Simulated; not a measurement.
Charge is removed step by step from the 3d5/2 level of Md40+, starting from [Ar] 3d(3/2: 4, 5/2: 6) 4s2 4p6 4d10 4f14 5s1. All-electron calculation, Dirac Kohn-Sham, LDA (Slater exchange, Perdew-Wang correlation), spin-unpolarised, spherical densities, finite nucleus; Fermi nuclear charge, rms radius 5.89 fm (estimated from 0.836 A^(1/3) + 0.57 fm). Program: a radial shooting solver on a logarithmic mesh with Libxc functionals.

removed (e),E - E(0) (eV),eigenvalue (eV),E minus straight line (eV)
0,0.000,-5931.9,0.000
0.25,1487.6,-5969.1,-14.000
0.5,2984.6,-6006.5,-18.685
0.75,4490.9,-6043.9,-14.027
1,6006.5,-6081.4,0.000

Removing the whole electron costs 6006.5 eV by Delta-SCF, against 5931.9 eV from minus the eigenvalue at the starting occupation. Slater's transition state (half an electron removed) gives 6006.5 eV. Integrating minus the eigenvalue over the occupation (Janak's theorem) gives 6006.5 eV. The mean slope of the eigenvalue, de/dn, is 149 eV per electron.

Run times: 5 timed runs behind this needed 0.1 to 0.11 s of wall time each (median 0.1 s), on one thread of Arm Neoverse V2. The hosts were shared, so the times are rough.
